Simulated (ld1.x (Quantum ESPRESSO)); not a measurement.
An all-electron radial function and its pseudo partner (Ac (Z = 89))

Columns: radius, all-electron u(r) and pseudo u(r) of the 6d shell (level -1.84 eV) of actinium in the configuration [Rn] 6d2 7s1 7p0; PBE, scalar-relativistic, TM scheme, ld1.x (Quantum ESPRESSO) 7.5.

| r (bohr) | all-electron | pseudo |
| --- | --- | --- |
| 0.224 | -0.1125 | -0.0017 |
| 0.448 | 0.0119 | -0.0131 |
| 0.672 | 0.2291 | -0.0415 |
| 0.896 | 0.1993 | -0.0906 |
| 1.120 | 0.0418 | -0.1587 |
| 1.344 | -0.1357 | -0.2400 |
| 1.568 | -0.2873 | -0.3254 |
| 1.792 | -0.4006 | -0.4053 |
| 2.016 | -0.4772 | -0.4715 |
| 2.240 | -0.5236 | -0.5192 |
| 2.464 | -0.5470 | -0.5473 |
| 2.688 | -0.5538 | -0.5579 |
| 2.912 | -0.5492 | -0.5545 |
| 3.136 | -0.5368 | -0.5414 |
| 3.360 | -0.5195 | -0.5225 |
| 3.584 | -0.4989 | -0.5005 |
| 3.808 | -0.4765 | -0.4771 |
| 4.032 | -0.4531 | -0.4532 |
| 4.256 | -0.4291 | -0.4291 |
| 4.480 | -0.4051 | -0.4051 |
| 4.704 | -0.3813 | -0.3813 |
| 4.928 | -0.3579 | -0.3579 |
| 5.152 | -0.3352 | -0.3352 |
| 5.376 | -0.3132 | -0.3132 |
| 5.600 | -0.2922 | -0.2922 |
| 5.824 | -0.2721 | -0.2721 |

(1) How many radial nodes do the two functions have?

(2) At about which radius was the pseudo-wave matched?

(3) Is the pseudo-wave norm-conserving?

Answers

(1) The all-electron 6d function has n − l − 1 = 3 (the table is too coarse to show those close to the nucleus); the pseudo-wave has 0, since the states of the same l below it are removed with the core.

(2) 4.48 bohr. The columns agree to 0.0005 from 4.03 bohr on; several derivatives are matched, so the curves merge somewhat inside the radius.

(3) Yes: the TM scheme keeps the norm inside the radius equal to the all-electron one, which fixes the energy derivative of the logarithmic derivative at the level.

Timing: the run behind this took 2.3 s of wall time on one thread (processor not recorded).
